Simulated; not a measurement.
One change: `[CH3][Ti]([Cl])([Cl])[Cl]` becomes `C[O][Ti]([Cl])([Cl])[Cl]`.

PBE0-D4/def2-TZVP geometries, multiplicity 1. Each molecule was computed in one conformer, which needn't be the lowest.

Scalar relativity is left out up to krypton.

```json
{"property": "HOMO energy (PBE0/def2-TZVPP) / eV", "`[CH3][Ti]([Cl])([Cl])[Cl]`": "-8.94"}
{"property": "size of the dipole moment (ωB97M-V/def2-TZVPP) / D", "`[CH3][Ti]([Cl])([Cl])[Cl]`": "1.64"}
{"property": "LUMO energy (ωB97M-V/def2-TZVPP) / eV", "`[CH3][Ti]([Cl])([Cl])[Cl]`": "-0.87"}
{"property": "HOMO energy (ωB97M-V/def2-TZVPP) / eV", "`[CH3][Ti]([Cl])([Cl])[Cl]`": "-11.35"}
{"property": "HOMO energy (PBE/def2-TZVPP) / eV", "`[CH3][Ti]([Cl])([Cl])[Cl]`": "-7.40"}
{"property": "HOMO–LUMO gap (PBE/def2-TZVPP) / eV", "`[CH3][Ti]([Cl])([Cl])[Cl]`": "3.31"}
```

Problem. What does the change do to each property? (Estimate.)

Solution. The calculation gave: 
```tsv
property	`C[O][Ti]([Cl])([Cl])[Cl]`	shift
HOMO energy (PBE0/def2-TZVPP) / eV	-9.06	-0.12
size of the dipole moment (ωB97M-V/def2-TZVPP) / D	3.68	2.04
LUMO energy (ωB97M-V/def2-TZVPP) / eV	-0.78	0.09
HOMO energy (ωB97M-V/def2-TZVPP) / eV	-11.24	0.11
HOMO energy (PBE/def2-TZVPP) / eV	-7.67	-0.27
HOMO–LUMO gap (PBE/def2-TZVPP) / eV	3.96	0.65
```

With PBE0 the HOMO falls by 0.12 eV and the LUMO rises by 0.19 eV, so the gap widens by about 0.31 eV. PBE moves the HOMO by -0.27 eV and ωB97M-V by 0.11 eV. The zero-point energy changes by 19.0 kJ/mol with +3 modes. Dipoles are sizes alone; their direction can turn.

Wall times of runs on species here (8 to 9 atoms): PBE0-D4/def2-TZVPP single point (2 runs), 3.5 to 4.3 s each; B97M-V/def2-TZVPP single point (2 runs), 8.5 to 9 s each; wB97M-V/def2-TZVPP single point (2 runs), 12 to 14 s each; PBE0-D4/def2-TZVP relaxation (2 runs), 19 to 37 s each; PBE0-D4/def2-TZVP vibrational analysis (2 runs), 2.2 to 2.6 min each. They ran on 4 to 8 threads of AMD EPYC 7R43 or Arm Neoverse V2. The hosts were shared with other jobs. The program was a development build.
